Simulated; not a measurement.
Reaction (hydrogenolysis of the Si–F bond): `O[SiH2]C[Si](O)(F)F` + H₂ → `O[SiH2]C[SiH](O)F` + H–F

Program: an electronic-structure code. Geometries: PBE0-D4/def2-TZVP. ΔE: electronic, gas phase. CCSD(T)/CBS is the MP2 limit (def2-TZVPP, def2-QZVPP) plus CCSD(T) − MP2 in def2-TZVPP, frozen cores. This one scheme is used for every species. Functionals use def2-TZVPP. B3LYP here is the variant with VWN-RPA as its local correlation; programs differ in this. One conformer a species, not always the lowest.

| level | ΔE (kJ/mol) | difference from CCSD(T)/CBS |
| --- | --- | --- |
| PBE-D4 | 132.4 | -5.4 |
| r2SCAN-D4 | 148.1 | 10.3 |
| PBE0-D4 | 133.0 | -4.8 |
| B3LYP-D4 | 141.3 | 3.5 |
| ωB97X-V | 139.7 | 1.9 |
| ωB97M-V | 142.1 | 4.3 |
| B2PLYP | 140.6 | 2.8 |
| PBE | 130.5 | -7.3 |
| r2SCAN | 147.6 | 9.8 |
| PBE0 | 131.3 | -6.5 |
| B3LYP | 138.3 | 0.5 |
| HF/def2-TZVPP | 142.2 | 4.4 |
| MP2/def2-TZVPP | 140.5 | 2.7 |
| SCS-MP2/def2-TZVPP | 139.8 | 2.0 |
| CCSD/def2-TZVPP | 137.2 | -0.6 |
| CCSD(T)/def2-TZVPP | 137.8 | 0.0 |
| HF/def2-QZVPP | 144.1 | 6.3 |
| MP2/def2-QZVPP | 141.1 | 3.3 |
| SCS-MP2/def2-QZVPP | 140.4 | 2.6 |
| HF/CBS(def2) | 144.3 | 6.5 |
| MP2/CBS(def2) | 140.4 | 2.6 |
| CCSD/CBS(def2) | 137.2 | -0.6 |
| CCSD(T)/CBS | 137.8 | 0 |

Largest T1 diagnostic among the species: 0.011.

The D4 term adds +3.1 kJ/mol with B3LYP and +1.6 kJ/mol with PBE0; it sums over pairs of atoms, weighted by their polarisabilities, and B3LYP, whose exchange is more repulsive, gets the larger term.

CCSD(T)/CBS has its own doubt, a few kJ/mol and more with outer-core shells, so smaller differences from it don't rank the levels.

Wall times of runs on species here (2 to 13 atoms): B97M-V/def2-TZVPP single point (2 runs), 0.15 to 0.45 s each on 2 threads; PBE0-D4/def2-TZVP relaxation (4 runs), 0.15 to 39 s each on 2 threads, plus one NVIDIA H100 GPU for 2 of the runs. The processor was AMD EPYC 7R13 (where recorded). Some hosts and some GPUs were shared, so the times are rough. The program was a development build.
